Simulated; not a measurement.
Reactions of C2H8BN, SMILES `BN(C)C`.

Gas-phase electronic energies from the program, PBE0-D4/def2-TZVP geometries. CCSD(T)/CBS is the MP2 limit (def2-TZVPP, def2-QZVPP) plus CCSD(T) − MP2 in def2-TZVPP, frozen cores. This one scheme is used for every species. DFT in def2-TZVPP. Elements past krypton have def2 core potentials. For Br, Ge, In, Sn, Ti outer-core shells are correlated without core-valence functions, which leaves a few kJ/mol of doubt a bond. Scalar relativity is left out up to krypton. One conformer a species, not always the lowest.

| reaction | CCSD(T)/CBS(def2) (kJ/mol) |
| --- | --- |
| `BN(C)C` + `N=C=N` → `BN=C=N` + dimethylamine | 49 |
| `BN(C)C` + `[OH][In]([OH])[Br]` → `C[O][In]([OH])[Br]` + `BNC` | 41 |
| `BN(C)C` + `Cl[SiH2][SnH3]` → `B[SiH](Cl)[SnH3]` + dimethylamine | 174 |
| `BN(C)C` + `[OH][Ti]([OH])([F])[F]` → `C[O][Ti]([OH])([F])[F]` + `BNC` | 17 |
| `BN(C)C` + `CC(C)=CF` → `BC/C(C)=C\F` + dimethylamine | 161 |
| `BN(C)C` + `S[CH2][GeH3]` → `BS[CH2][GeH3]` + dimethylamine | 55 |
| `BN(C)C` + `F[C@H]1[SiH2][C@@H]1F` → `B[SiH]1[C@@H](F)[C@@H]1F` + dimethylamine | ? |
| `BN(C)C` + `C=C=CN` → `BNC=C=C` + dimethylamine | ? |

Question: Fill in the missing values. (An estimate is asked.)

Answer: The calculation gave: `BN(C)C` + `F[C@H]1[SiH2][C@@H]1F` → `B[SiH]1[C@@H](F)[C@@H]1F` + dimethylamine: +162.7 kJ/mol; `BN(C)C` + `C=C=CN` → `BNC=C=C` + dimethylamine: +8.8 kJ/mol.

Largest T1 diagnostic: 0.023, for `[OH][Ti]([OH])([F])[F]`.

Wall times of runs on species here (5 to 14 atoms): PBE0-D4/def2-TZVPP single point (19 runs), 0.8 to 6 s each on 2 to 4 threads, plus one NVIDIA H100 GPU for one of the runs; PBE0-D4/def2-TZVP vibrational analysis (12 runs), 10 s to 5 min each on 2 to 4 threads, plus one NVIDIA H100 GPU for one of the runs. They ran on various AMD EPYC, Arm Neoverse and Intel Xeon processors (where recorded). Some hosts and some GPUs were shared, and the program was a development build.
